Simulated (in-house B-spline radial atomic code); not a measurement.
Radial electron density of Fm⁺, [Rn] 5f12 7s1. Method: Dirac-Kohn-Sham BHandHLYP, spherical fractional occupations, Fermi nucleus of rms radius 5.88517 fm. Calculated with an all-electron radial atomic-structure program (B-spline basis).

Caution: exact exchange at fractional occupations of open shells leaves self-interaction of up to several eV.

Columns: r (bohr), 4πr²n(r) (electrons per bohr), bar.

```
  0.0002    4.179 #
0.000253    5.924 #
 0.00032     8.29 ##
0.000405    11.48 ###
0.000513    15.77 ####
0.000649     21.4 #####
0.000821    28.76 ######
 0.00104    38.27 #########
 0.00131    49.92 ###########
 0.00166    64.55 ##############
  0.0021     81.7 ##################
 0.00266    101.1 #######################
 0.00337    121.4 ###########################
 0.00426    140.3 ###############################
  0.0054    155.2 ###################################
 0.00683      163 ####################################
 0.00864    161.9 ####################################
  0.0109    153.5 ##################################
  0.0138    143.8 ################################
  0.0175    142.4 ################################
  0.0221    156.1 ###################################
   0.028    180.5 ########################################
  0.0355    197.1 ############################################
  0.0449      189 ##########################################
  0.0568    166.7 #####################################
  0.0718    163.8 #####################################
  0.0909    187.5 ##########################################
   0.115    191.8 ###########################################
   0.146    151.9 ##################################
   0.184    126.9 ############################
   0.233    143.2 ################################
   0.295    134.9 ##############################
   0.373    84.62 ###################
   0.472    54.16 ############
   0.597     51.2 ###########
   0.756     42.5 #########
   0.957    28.46 ######
    1.21    18.42 ####
    1.53       11 ##
    1.94    5.247 #
    2.45    2.064 
     3.1   0.8014 
    3.93   0.3603 
    4.97    0.148 
    6.29  0.03983 
    7.96 0.005773 
    10.1 0.0003732 
    12.7 1.064e-05
```

On this grid the curve has 4 maxima, near 0.00683, 0.0355, 0.115, 0.233 bohr.

The 5f5/2 radial function P(r) = rR(r), positive near the nucleus, with its small component Q(r) (sign convention: Q ≈ (P' + κP/r)/2c):

| r (bohr) | P | Q |
| --- | --- | --- |
| 0.0175 | 0.001852 | 0.002164 |
| 0.028 | 0.00865 | 0.006459 |
| 0.0449 | 0.03637 | 0.01661 |
| 0.0718 | 0.126 | 0.03362 |
| 0.115 | 0.3273 | 0.04733 |
| 0.184 | 0.5346 | 0.03522 |
| 0.295 | 0.3253 | -0.002443 |
| 0.472 | -0.4634 | -0.02494 |
| 0.756 | -1.027 | -0.01637 |
| 1.21 | -0.8182 | -0.004587 |
| 1.94 | -0.3767 | -0.0006322 |
| 3.1 | -0.1124 | 1.447e-05 |
| 4.97 | -0.01815 | 2.366e-05 |

The run behind this took 6.8 s of wall time on one thread (processor not recorded).
